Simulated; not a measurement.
`OC[CH2][InH2]` + H₂O → `[OH][InH2]` + `CCO` at 700 K and 1 bar (formal hydrolysis of the In–C bond).

Calculated with an electronic-structure code (gas phase, PBE0-D4/def2-TZVP geometries, no zero-point term in ΔE). CBS: MP2 limit from def2 TZ/QZ plus the TZ coupled-cluster correction, frozen cores. This one scheme is used for every species. Elements past krypton have def2 core potentials. For In outer-core shells are correlated without core-valence functions, which leaves a few kJ/mol of doubt a bond. Each species was taken in one conformer, which may not be the lowest. Close contacts that the SMILES don't draw, and that count in the energies: In···O 2.48 Å in `OC[CH2][InH2]`.

```
        species  CCSD(T)/CBS energy (Eh)  H − E (kJ/mol)  S (J/(mol·K))
`OC[CH2][InH2]`               -345.27060           291.0          455.1
            H₂O                -76.37941            80.5          218.4
   `[OH][InH2]`               -266.78179           108.6          338.8
          `CCO`               -154.88256           262.0          346.5
```

H − E and S are ideal-gas, rigid-rotor, harmonic terms from PBE0-D4/def2-TZVP, for one conformer and one mirror image of each species. 1 Eh = 2625.50 kJ/mol, R = 8.31446 J/(mol·K).

Q: By hand: ΔE, ΔH, ΔS and ΔG.

A: ΔE = (-266.78179) + (-154.88256) − (-345.27060) − (-76.37941) = -0.01434 Eh = -37.6 kJ/mol. Δ(H − E) = 108.6 + 262.0 − 291.0 − 80.5 = -0.9, so ΔH = -38.5 kJ/mol. ΔS = 338.8 + 346.5 − 455.1 − 218.4 = 11.8 J/(mol·K). ΔG = -38.5 − 700 × (11.8)/1000 = -46.8 kJ/mol.

Q: By hand: the equilibrium constant, and the temperature at which ΔG would vanish if ΔH and ΔS stayed fixed.

A: log₁₀ K = −ΔG/(RT ln 10) = 3.5. ΔH and −TΔS have one sign here, so there is no such temperature.

The number of gas molecules stays the same, so ΔS is small and ΔH decides. A doubt of 5 kJ/mol in ΔE shifts log₁₀ K by 0.4 here. Other conformers and mirror images would add mixing entropy, several J/(mol·K) or more a flexible species. These are equilibria of isolated gas molecules and say nothing of rates. Largest T1 diagnostic: 0.017 (customary marks: 0.02 for closed shells, 0.045 for open ones).

ΔS is within the doubt of such terms, so its sign, and with it that verdict, could turn.

Wall times of runs on species here (3 to 11 atoms): PBE0-D4/def2-TZVP relaxation (4 runs), 0.8 to 39 s each; PBE0-D4/def2-TZVP vibrational analysis (4 runs), 0.8 s to 2.3 min each. They ran on 2 to 4 threads of AMD EPYC 7R13 or Arm Neoverse V2 (where recorded). Some hosts were shared with other jobs. The program was a development build.
